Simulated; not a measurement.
Results of a calculation; reference values are marked as such.
Fractional charge and spin in the 7s shell of actinium: the spin-up occupation runs from 0 to 1 and the spin-down occupation from 0 to 1; the fullest corner is Ac+, [Rn] 7s(up 1, down 1). Level of theory: scalar-relativistic Kohn-Sham, PBE, spin-polarised, spherical densities, finite nucleus; Fermi nuclear charge, rms radius of each element as measured or else 0.836 A^(1/3) + 0.57 fm (a radial shooting solver on a logarithmic mesh with Libxc functionals). Energy (eV) minus the two flat planes that join the four corners (they meet along the diagonal where the two added fractions sum to one electron); zero is where a piecewise linear energy would lie.

down \ up       0    0.25     0.5    0.75       1
0           0.000  -0.518  -0.687  -0.511   0.000
0.25       -0.518  -0.638  -0.421   0.132  -0.473
0.5        -0.687  -0.421   0.174  -0.388  -0.629
0.75       -0.511   0.132  -0.388  -0.587  -0.469
1           0.000  -0.473  -0.629  -0.469   0.000

Corners above the fullest one (they belong to Ac2+ and the next ion): (up 1, down 0) 11.752 eV, (up 0, down 1) 11.752 eV, (up 0, down 0) 29.448 eV. With half an added electron in each spin the energy lies 0.174 eV from the planes (fractional-spin error, the static-correlation error of a stretched bond), and with half an added electron in spin up alone -0.687 eV (fractional-charge error). For a frontier s shell over closed shells the exact functional lies on the planes.

Cost: 15 timed runs behind this took 0.4 to 0.45 s of wall time each (median 0.42 s), on one thread (processor not recorded).
